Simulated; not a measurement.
Species: scandium atom, Sc, net charge 0, doublet state.

Property: ionisation energy (to the triplet state of charge +1; each state is the SCF solution reached for its spin; for the doublet the Hartree-Fock reference is unstable and T1 is 0.027), in eV. The DFT solutions for the doublet are spin-contaminated, strongly so with r2SCAN: ⟨S²⟩ is 1.25 with r2SCAN and 0.87 with PBE0. Valence correlation only, unless marked. Open shells are spin-unrestricted. No spin-orbit coupling. The frozen core is the preceding noble-gas configuration, with the filled d and f shells of earlier blocks. Non-relativistic. 

```tsv
level	program	ionisation energy (eV)
r2SCAN/def2-TZVPD	unnamed code	6.05
PBE0/def2-TZVPD	unnamed code	6.24
CCSD/def2-TZVPPD	unnamed code	6.32
CCSD/def2-QZVPPD	unnamed code	6.32
CCSD(T)/def2-SVPD	unnamed code	6.29
CCSD(T)/def2-TZVPPD	unnamed code	6.35
```

The program is a code for electronic structure.
